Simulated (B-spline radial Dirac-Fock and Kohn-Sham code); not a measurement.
# Radiative decay of the M4 hole in Es

System: atomic einsteinium, 1s2 2s2 2p6 3s2 3p6 3d10 4s2 4p6 4d10 4f14 5s2 5p6 5d10 5f11 6s2 6p6 7s2.

Model: a relativistic independent-particle model: LDA orbitals of the hole state, radiative multipoles to third order, Auger rates from the Coulomb interaction with a continuum orbital, Dirac-Fock energies. Program: a radial finite-basis atomic code.

```tsv
line	multipole	energy (eV)	width (meV)	share (%)
Mζ2	E1	2925.6	11.7	3.90
M4-N3	E1	3279.1	0.915	0.306
Mβ	E1	–	260	87.1
M4-O2	E1	4261.6	2.85	0.955
M4-O3	E1	4350.5	0.226	0.0756
M4-P2	E1	4583.5	0.476	0.159
M4-O6	E1	4615.0	22.2	7.43
```

The listed lines hold 100.0 % of the radiative rate. A dash stands for an energy that rests on an unreliable hole state. The radiative width is 0.299 eV in the length form and 0.301 eV in the velocity form; the two differ because the transition energies are not eigenvalue differences of the potential that gave the orbitals.

Values without a named source are computed, but for edge energies of neutral atoms, which are taken from tables.
